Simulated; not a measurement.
`CS[SiH](Cl)Cl` + CH₃OH → `CO[SiH](Cl)Cl` + CH₃SH at 600 K and 1 bar (ligand exchange at the Si–S bond).

Isolated molecules relaxed with PBE0-D4/def2-TZVP; ΔE leaves out vibrations. CCSD(T)/CBS is the MP2 limit (def2-TZVPP, def2-QZVPP) plus CCSD(T) − MP2 in def2-TZVPP, frozen cores. This one scheme is used for every species. Each species was taken in one conformer, which may not be the lowest.

```json
{"species": "`CS[SiH](Cl)Cl`", "CCSD(T)/CBS energy (Eh)": "-1647.00366", "H − E (kJ/mol)": "198.1", "S (J/(mol·K))": "462.2"}
{"species": "CH₃OH", "CCSD(T)/CBS energy (Eh)": "-115.61712", "H − E (kJ/mol)": "163.6", "S (J/(mol·K))": "277.3"}
{"species": "`CO[SiH](Cl)Cl`", "CCSD(T)/CBS energy (Eh)": "-1324.41131", "H − E (kJ/mol)": "203.2", "S (J/(mol·K))": "444.2"}
{"species": "CH₃SH", "CCSD(T)/CBS energy (Eh)": "-438.22835", "H − E (kJ/mol)": "152.3", "S (J/(mol·K))": "296.8"}
```

H − E and S are ideal-gas, rigid-rotor, harmonic terms from PBE0-D4/def2-TZVP, for one conformer and one mirror image of each species. 1 Eh = 2625.50 kJ/mol, R = 8.31446 J/(mol·K).

Q: By hand: ΔE, ΔH, ΔS and ΔG.

A: ΔE = (-1324.41131) + (-438.22835) − (-1647.00366) − (-115.61712) = -0.01888 Eh = -49.6 kJ/mol. Δ(H − E) = 203.2 + 152.3 − 198.1 − 163.6 = -6.2, so ΔH = -55.8 kJ/mol. ΔS = 444.2 + 296.8 − 462.2 − 277.3 = 1.5 J/(mol·K). ΔG = -55.8 − 600 × (1.5)/1000 = -56.7 kJ/mol.

Q: By hand: the equilibrium constant, and the temperature at which ΔG would vanish if ΔH and ΔS stayed fixed.

A: log₁₀ K = −ΔG/(RT ln 10) = 4.9. ΔH and −TΔS have one sign here, so there is no such temperature. One of them is within its doubt of zero, so this could turn.

The number of gas molecules stays the same, so ΔS is small and ΔH decides. A doubt of 5 kJ/mol in ΔE shifts log₁₀ K by 0.4 here. Other conformers and mirror images would add mixing entropy, several J/(mol·K) or more a flexible species. Modes under 60 cm⁻¹, often nearly free rotors, make the harmonic entropy too high. These are equilibria of isolated gas molecules and say nothing of rates. Largest T1 diagnostic: 0.010 (customary marks: 0.02 for closed shells, 0.045 for open ones).

Wall-clock times of runs on species here (6 to 9 atoms): PBE0-D4/def2-TZVPP single point (4 runs), 0.35 to 9.5 s each on 2 to 4 threads; MP2/def2-QZVPP single point (2 runs), 11 to 18 s each on 2 to 4 threads, plus one NVIDIA H100 GPU for one of the runs; PBE0-D4/def2-TZVP relaxation (4 runs), 2.7 s to 1.7 min each on 2 to 4 threads; PBE0-D4/def2-TZVP vibrational analysis (4 runs), 7.5 s to 8.4 min each on 2 to 4 threads. They ran on Arm Neoverse V1 or Intel Xeon 6975P-C (where recorded). Some hosts and some GPUs were shared, so the times are rough. The program was a development build.
